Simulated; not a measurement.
Values are calculated unless marked as measured or tabulated.
Ca+, 19 electrons, occupied as [Ar] 4s1 (the NIST ground configuration). Code: a radial shooting solver on a logarithmic mesh with Libxc functionals. Model: non-relativistic Kohn-Sham, BLYP, spin-unpolarised, spherical densities, point nucleus.

Unscreened Slater integrals over Kohn-Sham orbitals (cm^-1).

integral,value
"F0(4s,4s)",55093
"F0(4s,3p)",70297
"G1(4s,3p)",4987.9
"F0(4s,3s)",70882
"G0(4s,3s)",3396.5
"F0(4s,2p)",75986
"G1(4s,2p)",1699.4
"F0(3p,3p)",156420
"F2(3p,3p)",78339
"F0(3p,3s)",162980
"G1(3p,3s)",108120
"F0(3p,2p)",213600
"F2(3p,2p)",39381
"G0(3p,2p)",15504
"G2(3p,2p)",15889
"F0(3s,3s)",170390
"F0(3s,2p)",227020
"G1(3s,2p)",17881
"F0(2p,2p)",611190
"F2(2p,2p)",285750

Timing: the calculation behind this took 0.07 s of wall time on one thread of Intel Xeon Platinum 8488C. The host was shared with other jobs.
